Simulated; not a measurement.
Q: The mean radii <r> (bohr) of the occupied orbitals of an atom or ion are listed with their occupations. Calculated with a radial shooting solver on a logarithmic mesh with Libxc functionals: non-relativistic Kohn-Sham, TPSS, spin-polarised, spherical densities, point nucleus; meta-GGA in the generalised Kohn-Sham scheme.

orbital  occ.      <r>
1s up       1  0.01718
1s down     1  0.01718
2s up       1  0.07146
2s down     1  0.07143
2p up       3  0.06030
2p down     3  0.06027
3s up       1   0.1694
3s down     1   0.1695
3p up       3   0.1597
3p down     3   0.1599
3d up       2   0.1372

Name the element and its charge. Open shells, if any, are filled with parallel spins first.

A: Z = 88, radium, charge +68: Ra68+ in [Ar] 3d2. The 1s radius gives Z: for a bare nucleus <r> = 1.5/Z, 0.01705 bohr for Z = 88, and screening makes it slightly larger (0.01718 here). The occupations add up to 20, and the charge is Z minus that.

Time and hardware: the run behind this needed 0.11 s of wall time on one thread (processor not recorded).
